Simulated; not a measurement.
Input (CCSD(T)/def2-SVPD):

Input:
```yaml
crystal:
  periodic: [false, false, false]
  atoms:
    - {symbol: Bi, position_ang: [-0.00000000, -0.00000000, -0.66894047]}
    - {symbol: B, position_ang: [0.00000000, 0.00000000, 1.37460998]}
    - {symbol: B, position_ang: [0.00000000, 0.00000000, 2.98974736]}
    - {symbol: O, position_ang: [0.00000000, 0.00000000, 4.21253402]}
basis:
  gaussian:
    orbitals: def2-SVPD
magnetization: {spin_polarized: true, initial_magnetization: 1}
correlation: {method: ccsd_t, electrons: outside_noble_gas}
```

End of the output:

```
mean field evaluation 640: about -9183.8320 eV, gradient 1.2e-3 eV
mean field evaluation 672: about -9184.2132 eV, gradient 1.0e0 eV
mean field evaluation 704: about -9183.5617 eV, gradient 2.8e-1 eV
mean field evaluation 736: about -9185.2204 eV, gradient 7.2e0 eV
mean field evaluation 768: about -9187.4486 eV, gradient 2.5e-1 eV
mean field evaluation 800: about -9186.1965 eV, gradient 4.5e-1 eV
mean field evaluation 832: about -9186.0342 eV, gradient 4.8e-1 eV
mean field evaluation 864: about -9186.0434 eV, gradient 1.2e-3 eV
mean field evaluation 896: about -9186.2522 eV, gradient 4.6e0 eV
mean field evaluation 928: about -9185.4243 eV, gradient 1.2e-2 eV
mean field evaluation 960: about -9185.1619 eV, gradient 7.0e-4 eV
mean field evaluation 992: about -9185.5908 eV, gradient 7.2e-2 eV
mean field -9188.95345683 eV, -337.6878110423 hartree, gradient 1.6e-6 eV, S^2 1.307351; 14 other end points of the search recorded, 0 dependent functions left out
determinant -9188.95345683 eV, -337.6878110423 hartree, with singles and doubles -9200.36950626 eV, -338.1073431205 hartree
determinant -9188.79358961 eV, -337.6819360303 hartree, with singles and doubles -9200.36383285 eV, -338.1071346268 hartree
determinant -9187.45188381 eV, -337.6326292513 hartree, with singles and doubles -9198.29959075 eV, -338.0312751288 hartree
determinant -9186.66327756 eV, -337.6036485062 hartree, with singles and doubles -9198.26149646 eV, -338.0298751893 hartree
determinant -9186.18536846 eV, -337.5860856709 hartree, with singles and doubles -9198.41188847 eV, -338.0354019937 hartree
determinant -9186.04340737 eV, -337.5808686971 hartree, with singles and doubles -9197.27785735 eV, -337.9937271188 hartree
determinant -9185.60085687 eV, -337.5646052662 hartree, with singles and doubles -9197.86471293 eV, -338.0152936637 hartree
determinant -9188.95345683 eV, -337.6878110423 hartree, with singles and doubles -9200.41545515 eV, -338.1090317111 hartree
determinant -9188.79358961 eV, -337.6819360303 hartree, with singles and doubles -9200.40018349 eV, -338.1084704881 hartree
12 core orbitals not correlated
reference -9188.79358961 eV, -337.6819360303 hartree; 9, 8 occupied and 74, 75 virtual orbitals, 1026 factors
second order -10.74432682 eV of doubles, -0.00000000 eV of singles
coupled cluster: 0.49 GiB planned
cycle   1  -11.60659656 eV  change   -2.7e-6 eV  update   3.8e-6
coupled cluster: 0.49 GiB planned
perturbative correction -0.58999756 eV, -0.0216820105 hartree
Total energy: -9200.99018373 eV, -338.1301525971 hartree
```

This state (charge 0, doublet) is run at the relaxed geometry of the species with charge -1 and multiplicity 1.

The CCSD(T) reference is the unrestricted determinant at -9188.79 eV, not the lowest one found (-9188.95 eV, <S^2> 1.31). It too is spin-contaminated: <S^2> is 1.21 against 0.75 for a pure state, and the T1 diagnostic is large (0.068).
